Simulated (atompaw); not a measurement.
## antimony: PAW (atompaw) pseudisation with LDA (PW92), scalar-relativistic reference atom.

atompaw 4.2.0.5 input, output lines left out:

```
Sb 51
LDA-PW scalarrelativistic loggrid 1500 logderivrange -6 5 276
5 5 4 0 0 0
5 1 1
0 0 0
c
c
c
c
v
c
c
c
v
c
v
2
2.10 1.75 1.75 1.40
y
-1.65
n
y
2.85
n
y
-3.3
n
custom rrkj vanderbiltortho besselshape
3 -0.5 vpsmatchnc
1.70
2.10
2.10
2.10
2.10
1.55
```

All-electron outer shells of the reference configuration (LDA (PW92), scalar-relativistic, ld1.x):

```json
{"shell": "4p", "level (eV)": "-120.13", "outermost node (bohr)": "0.39", "outermost maximum (bohr)": "0.76"}
{"shell": "4d", "level (eV)": "-51.99", "outermost node (bohr)": "0.38", "outermost maximum (bohr)": "0.84"}
{"shell": "5s", "level (eV)": "-29.82", "outermost node (bohr)": "0.95", "outermost maximum (bohr)": "1.83"}
{"shell": "5p", "level (eV)": "-20.41", "outermost node (bohr)": "1.03", "outermost maximum (bohr)": "2.16"}
```

**Question.** Does the generator finish with these settings?

**Answer.** No. atompaw 4.2.0.5 stopped with "atompaw: The overlap operator has at least one negative eigenvalue!": the overlap operator built from these waves and projectors is not positive definite.

Run time: the atompaw run behind this lasted 2.6 s of wall time on one thread (processor not recorded).
